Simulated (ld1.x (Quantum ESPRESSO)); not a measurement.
Xe (Z = 54): RRKJ pseudisation with PBE, scalar-relativistic reference atom.

```json
{
  "Element": "Xe",
  "Generator": "ld1.x (Quantum ESPRESSO) 7.5",
  "Type": "norm-conserving RRKJ (Kleinman–Bylander form)",
  "Functional": "PBE",
  "Relativity": "scalar-relativistic",
  "Frozen core": "[Kr] 4d10",
  "Valence charge": "8",
  "Reference configuration": "5s2 5p6",
  "Partial waves": "5s (bound): rc 1.65 bohr; 5p (bound): rc 1.60 bohr; 5d channel at 0.05 Ry: rc 1.65 bohr",
  "Local potential": "the d channel",
  "Core correction": "none"
}
```

All-electron outer shells of the reference configuration (PBE, scalar-relativistic, ld1.x):

| shell | level (eV) | outermost node (bohr) | outermost maximum (bohr) |
| --- | --- | --- | --- |
| 4p | -141.27 | 0.36 | 0.69 |
| 4d | -59.38 | 0.34 | 0.75 |
| 5s | -19.74 | 0.85 | 1.63 |
| 5p | -8.23 | 0.92 | 1.91 |

Problem. Is a potential produced?

Solution. No. ld1.x (Quantum ESPRESSO) 7.5 stopped with "compute_chi: n is too large": the Bessel-function wave could not be built (negative determinant in compute_phi), and the routine for χ then failed on it.

The run behind this lasted 0.09 s of wall time on one thread (processor not recorded).
